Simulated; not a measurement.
Two members of one family (Series CdMeX), computed with an electronic-structure code in the gas phase; def2 core potentials for Cd, no spin–orbit coupling. The two geometries come from different levels. Binding counts from free atoms in the multiplicity of their measured ground term, without zero-point energy. A dash marks a value that wasn't run or was left out as unsound. The structures are stationary points that may keep the symmetry of their start. Remarks come from the PBE and PBE0 runs and from stability tests at other levels; not every state was tested. HOMO above LUMO (over both spins in singlets and doublets, within one spin in higher multiplets; at PBE or PBE0), or a gap under 0.15 eV within one spin, warns that the state may not be the lowest or that an electron is smeared out.

First: CdMe(OH) (singlet, charge 0, r2SCAN-D4/def2-TZVP geometry).

```xyz
7

Cd    0.187    0.558   -0.427
C    -0.499   -1.105    0.623
H    -0.326   -0.966    1.691
H     0.028   -1.999    0.290
H    -1.567   -1.232    0.449
O     0.751    2.102   -1.525
H     1.427    2.642   -1.101
```

| level | HOMO (eV) | LUMO (eV) | gap (eV) | vertical IE (eV) | vertical triplet (eV) | binding per atom (eV) |
| --- | --- | --- | --- | --- | --- | --- |
| LDA (SPW92)/def2-TZVP | -6.23 | -1.53 | 4.70 | – | – | 3.65 |
| r2SCAN-D4/def2-TZVP | -6.28 | -1.01 | 5.27 | 9.68 | 4.97 | 3.18 |
| PBE0-D4/def2-SVP | -7.29 | -0.34 | 6.94 | – | – | 3.14 |
| PBE0-D4/def2-TZVP | -7.57 | -0.54 | 7.03 | 9.84 | 5.14 | 3.14 |
| BHLYP-D4/def2-TZVP | -8.91 | 0.07 | 8.98 | – | – | 3.02 |

Metal–donor distances: 1 × C 2.08 Å, 1 × O 1.98 Å. Remarks: gap within one spin near zero at PBE or PBE0 (+1 doublet), gap within one spin near zero at PBE or PBE0 (triplet).

Second: CdMe(CN) (singlet, charge 0, PBE-D4/def2-SVP geometry).

Cartesian coordinates in Å:
```
Cd 0.031 -0.483 0.355
C -0.077 1.205 -0.888
H -0.838 1.915 -0.506
H -0.354 0.904 -1.916
H 0.904 1.718 -0.919
C 0.138 -2.157 1.588
N 0.196 -3.102 2.287
```

Problem. What does the change do? Estimate second minus first.

Solution. 
| level | Δ HOMO (eV) | Δ LUMO (eV) | Δ gap (eV) | Δ vertical IE (eV) | Δ vertical triplet (eV) | Δ binding per atom (eV) |
| --- | --- | --- | --- | --- | --- | --- |
| LDA (SPW92)/def2-TZVP | -1.31 | -0.62 | 0.69 | – | – | 0.66 |
| r2SCAN-D4/def2-TZVP | -1.26 | -0.63 | 0.63 | 0.62 | 0.49 | 0.56 |
| PBE0-D4/def2-SVP | -1.12 | -0.69 | 0.43 | – | – | 0.63 |
| PBE0-D4/def2-TZVP | -0.92 | -0.60 | 0.31 | 0.70 | 0.49 | 0.61 |
| BHLYP-D4/def2-TZVP | -0.61 | -0.59 | 0.02 | – | – | 0.55 |

Metal–donor distances: 2 × C 2.08 to 2.10 Å.

Time and hardware: 20 timed runs behind this (inputs of 7 atoms) took 0.55 to 30 s of wall time each (median 3 s), on 4 threads of AMD EPYC 7R43 or Arm Neoverse V2. For example: PBE0-D4/def2-SVP single point (2 runs), 0.65 to 0.7 s each; BHLYP-D4/def2-TZVP single point (2 runs), 1.1 to 1.3 s each; PBE-D4/def2-SVP relaxation, 3.6 s; r2SCAN-D4/def2-TZVP single point (6 runs), 1.8 to 30 s each; PBE0-D4/def2-TZVP single point (6 runs), 1.3 to 24 s each; r2SCAN-D4/def2-TZVP relaxation, 11 s. Launch command: `dft run in.yaml --threads 4 --pin off --events-out ev --progress --plain --max-ram 3916MiB`. The times give a sense of scale, and aren't a controlled comparison. The hosts were shared, so the times are rough. The program was a development build.
